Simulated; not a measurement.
The numbers below are computed, except where a source is named.
All-electron atom: Pu XLVII in [Kr] 4d10 4f1.5 5d0.5 (fractional occupations, a model configuration). Level of theory: non-relativistic Kohn-Sham, Tao-Mo meta-GGA, spin-polarised, spherical densities, point nucleus; open shells are filled with parallel spins first (spin-orbit coupling, left out, can overturn this in heavy ions); meta-GGA in the generalised Kohn-Sham scheme; relativity is left out, which matters for an element this heavy (a radial shooting solver on a logarithmic mesh with Libxc functionals).

Unscreened Slater integrals over Kohn-Sham orbitals (cm^-1). They are taken over the spin-up orbitals.

\begin{tabular}{lr}
integral & value \\ \hline
F0(5d,5d) & 340400 \\
F2(5d,5d) & 177450 \\
F4(5d,5d) & 123640 \\
F0(5d,4f) & 420300 \\
F2(5d,4f) & 137050 \\
F4(5d,4f) & 71449 \\
G1(5d,4f) & 36913 \\
G3(5d,4f) & 41354 \\
G5(5d,4f) & 35979 \\
F0(5d,4d) & 412910 \\
F2(5d,4d) & 145210 \\
F4(5d,4d) & 77845 \\
G0(5d,4d) & 35563 \\
G2(5d,4d) & 44929 \\
G4(5d,4d) & 39313 \\
F0(5d,4p) & 408780 \\
F2(5d,4p) & 146660 \\
G1(5d,4p) & 31734 \\
G3(5d,4p) & 34920 \\
F0(4f,4f) & 691180 \\
F2(4f,4f) & 372930 \\
F4(4f,4f) & 245200 \\
F6(4f,4f) & 180020 \\
F0(4f,4d) & 648180 \\
F2(4f,4d) & 321990 \\
F4(4f,4d) & 208440 \\
G1(4f,4d) & 316230 \\
G3(4f,4d) & 222430 \\
G5(4f,4d) & 164750 \\
F0(4f,4p) & 633500 \\
F2(4f,4p) & 313500 \\
G2(4f,4p) & 228500 \\
G4(4f,4p) & 172080 \\
F0(4d,4d) & 623790 \\
F2(4d,4d) & 319090 \\
F4(4d,4d) & 217560 \\
F0(4d,4p) & 610830 \\
F2(4d,4p) & 313010 \\
G1(4d,4p) & 378620 \\
G3(4d,4p) & 245400 \\
F0(4p,4p) & 600850 \\
F2(4p,4p) & 314340 \\
\end{tabular}

Derived for the open shells (J is the average intra-shell exchange parameter used in DFT+U). 4f: F4/F2 = 0.657, F6/F2 = 0.483, J = (286 F2 + 195 F4 + 250 F6)/6435 = 31000 cm^-1. 5d: Racah B = F2/49 - 5 F4/441 = 2220 cm^-1, C = 35 F4/441 = 9813 cm^-1, C/B = 4.42, F4/F2 = 0.697, J = (F2 + F4)/14 = 21510 cm^-1.

Time and hardware: the run behind this took 0.16 s on one thread (processor not recorded).
